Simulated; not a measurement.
Mulliken charges of C2H5IOSi (`C[Si@H]1O[C@@H]1I`) from B3LYP/def2-TZVPP (PBE0-D4/def2-TZVP geometry).

```tsv
atom	x (Å)	y (Å)	z (Å)	charge (e)
C1	-0.807	-0.054	1.476	-0.374
Si2	0.250	0.484	0.060	0.481
O3	1.461	-0.566	-0.435	-0.381
C4	0.473	-0.447	-1.468	-0.064
I5	1.160	0.486	-3.269	-0.077
H6	-1.730	0.530	1.509	0.111
H7	-0.280	0.101	2.422	0.111
H8	-1.062	-1.112	1.389	0.118
H9	0.610	1.917	0.063	-0.063
H10	0.009	-1.389	-1.746	0.139
```

Question: By hand: the dipole of these point charges (1 e Å = 4.8032 D).

Answer: Σ q r = (-0.640, 0.085, 0.342) e Å, of length 0.731 e Å = 3.51 D.

Question: How does the dipole of the full density compare? (An estimate is asked.)

Answer: Computed: (-0.530, 0.052, 0.595) e Å, 3.84 D; the point charges give 0.91 times that, at 20° from its direction.

Point charges leave out the atoms' own dipoles, such as those of lone pairs, and Mulliken's split depends on the basis, so the two needn't agree.

B3LYP here is the variant with VWN-RPA as its local correlation; programs differ in this.

Wall times of runs on this molecule (10 atoms): PBE0-D4/def2-TZVPP single point, 1.2 s; PBE0-D4/def2-TZVP relaxation, 14 s. They ran on 4 threads of AMD EPYC 9R45. The hosts were shared, so the times are rough. The program was a development build.
